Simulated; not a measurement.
Values are calculated unless marked as measured or tabulated.
Q: The einsteinium ion Es+, 98 electrons, occupied as [Rn] 5f11 7s1. Level of theory: scalar-relativistic Kohn-Sham, MS2 meta-GGA, spin-polarised, spherical densities, finite nucleus; open shells are filled with parallel spins first (spin-orbit coupling, left out, can overturn this in heavy ions); meta-GGA in the generalised Kohn-Sham scheme; Fermi nuclear charge, rms radius 5.85 fm (estimated from 0.836 A^(1/3) + 0.57 fm) (a radial shooting solver on a logarithmic mesh with Libxc functionals). Some entries of the table are withheld. Estimate them.

orbital,occ.,eigenvalue (eV),r(max) (bohr),<1/r> (bohr^-1)
1s up,1,-139071.6,0.007059,140.9
1s down,1,-139071.6,0.007059,140.9
2s up,1,-26783.14,0.04294,33.27
2s down,1,-26783.11,0.04294,33.27
2p up,3,-21621.94,0.03756,26.56
2p down,3,-21621.92,0.03756,26.56
3s up,1,-6927.820,0.1222,12.17
3s down,1,-6927.530,0.1222,12.17
3p up,3,-5517.107,0.1269,10.31
3p down,3,-5516.751,0.1269,10.31
3d up,5,-4428.278,0.1042,9.471
3d down,5,-4427.962,0.1042,9.472
4s up,1,-1846.500,0.2712,5.328
4s down,1,-1846.304,0.2713,5.328
4p up,3,-1386.540,0.2933,4.596
4p down,3,-1386.371,0.2933,4.595
4d up,5,-970.6188,0.2959,4.145
4d down,5,-970.3738,0.2959,4.145
4f up,7,-548.3037,0.2537,3.805
4f down,7,-547.8758,0.2538,3.805
5s up,1,-426.5881,0.5534,2.451
5s down,1,-425.3359,0.5531,2.454
5p up,3,-280.6444,0.6190,2.089
5p down,3,-279.0793,0.6185,2.092
5d up,5,-139.4656,0.6906,1.755
5d down,5,-137.6426,0.6896,1.757
6s up,1,-65.2034,1.164,1.036
6s down,1,-63.6538,1.166,1.032
6p up,3,-31.8743,1.418,0.7918
6p down,3,-30.6278,1.424,0.7880
5f up,7,(1),0.8479,1.177
5f down,4,(2),0.8481,1.168
7s up,1,-9.8358,3.053,(3)
7s down,0,-8.6236,3.059,(4)

A: 
(1) 5f up eigenvalue (eV): -12.0209
(2) 5f down eigenvalue (eV): -10.2511
(3) 7s up <1/r> (bohr^-1): 0.3555
(4) 7s down <1/r> (bohr^-1): 0.3559

Time and hardware: the run behind this took 0.35 s of wall time on one thread (processor not recorded).
